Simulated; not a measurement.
The numbers below are computed, except where a source is named.
Ge II, configuration [Ar] 3d10 4s1 4p1 5s1 (not the ground configuration). Level of theory: Dirac Kohn-Sham, PBEsol, spin-unpolarised, spherical densities, point nucleus; open shells fill j = l - 1/2 first (a radial shooting solver on a logarithmic mesh with Libxc functionals).

Radial electron density D(r) = 4 pi r^2 rho(r):

```
   r/bohr * D(r) (the largest magnitude, 45.7, reaches the edge; | marks zero)
 0.007834 |             *
 0.009121 |                *
  0.01053 |                    *
  0.01216 |                        *
  0.01416 |                            *
  0.01636 |                                 *
  0.01889 |                                     *
  0.02181 |                                         *
  0.02539 |                                            *
  0.02933 |                                              *
  0.03387 |                                              *
  0.03943 |                                             *
  0.04554 |                                           *
  0.05259 |                                        *
  0.06122 |                                      *
  0.07071 |                                     *
  0.08166 |                                       *
  0.09431 |                                          *
   0.1098 |                                               *
   0.1268 |                                                    *
   0.1464 |                                                      *
   0.1705 |                                                    *
   0.1969 |                                              *
   0.2274 |                                      *
   0.2647 |                               *
   0.3057 |                           *
    0.353 |                           *
   0.4077 |                              *
   0.4746 |                                 *
   0.5481 |                                 *
    0.633 |                              *
    0.737 |                        *
   0.8511 |                 *
   0.9829 |           *
    1.144 |      *
    1.322 |    *
    1.526 |  *
    1.763 | *
    2.052 | *
     2.37 |*
    2.737 |*
    3.186 |*
     3.68 *
    4.249 *
    4.947 *
    5.713 *
    6.598 *
     7.62 *
    8.871 *
    10.24 *
    11.83 *
    13.77 *
```

D(r) has 3 maxima, at r = 0.0328, 0.149, 0.518 bohr, and minima at 0.0696, 0.326 bohr, inside which lie 2.09, 10.96 electrons.

The calculation behind this took 0.17 s of wall time on one thread (processor not recorded).
